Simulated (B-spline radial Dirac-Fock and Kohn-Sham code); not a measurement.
**Db³⁺: non-radiative channels of the 4p3/2 vacancy**

System: Db³⁺ in the configuration [Rn] 5f14 6d2 (predicted ground configuration).

Input of the calculation (task.json; shells as n, l, electrons):

```json
{"items": [{
  "Z": 105,
  "q": 3,
  "cfg": [[1, 0, 2], [2, 0, 2], [2, 1, 6], [3, 0, 2], [3, 1, 6], [3, 2, 10], [4, 0, 2], [4, 1, 6], [4, 2, 10], [4, 3, 14], [5, 0, 2], [5, 1, 6], [5, 2, 10], [5, 3, 14], [6, 0, 2], [6, 1, 6], [6, 2, 2]],
  "A": 268,
  "rrms": 5.9599,
  "do": ["binding", "quiet", "decay"],
  "holes": ["K", "L1", "L2", "L3", "M1", "M2", "M3", "M4", "M5", "N1", "N2", "N3", "N4", "N5", "N6", "N7"]
}]}
```

Run with: `python xray_run.py task.json out`

Model: independent-particle radiative and Coulomb Auger rates from relativistic LDA hole-state orbitals, with Dirac-Fock energies. Program: an atomic code on a B-spline grid. Kinetic energies are configuration averages from the vacuum level; the two-hole energies are estimated from single-hole states.

```
transition  kinetic energy (eV)  width (meV)  share (%)
   N3-N5O3                23.41         1410       13.5
   N3-N4O4                79.21          226        2.2
   N3-N4O5                98.79          322        3.1
   N3-N5O4                164.6         1370       13.1
   N3-N5O5                185.5         1600       15.4
   N3-N6O1                244.4          148        1.4
   N3-N7O1                268.4          343        3.3
   N3-N5P1                289.1          278        2.7
   N3-N5P2                322.7          265        2.5
   N3-N5P3                348.6          207        2.0
   N3-N5O6                349.3          269        2.6
   N3-N5O7                352.9          321        3.1
   N3-N7O2                364.1          220        2.1
   N3-N6O3                476.1          567        5.4
   N3-N7O3                500.2          684        6.5
   N3-O3O5               1047.8          138        1.3
```

Coster-Kronig rates are the weakest part of this model and often come out 1.5 to 2.5 times too large. The listed channels hold 80 % of the non-radiative rate. Summed by principal shells, of 10.4 eV in all: NNO 79.0 %, NNP 11.5 %, NOO 7.6 %, NOP 1.2 %, NNN 0.7 %.
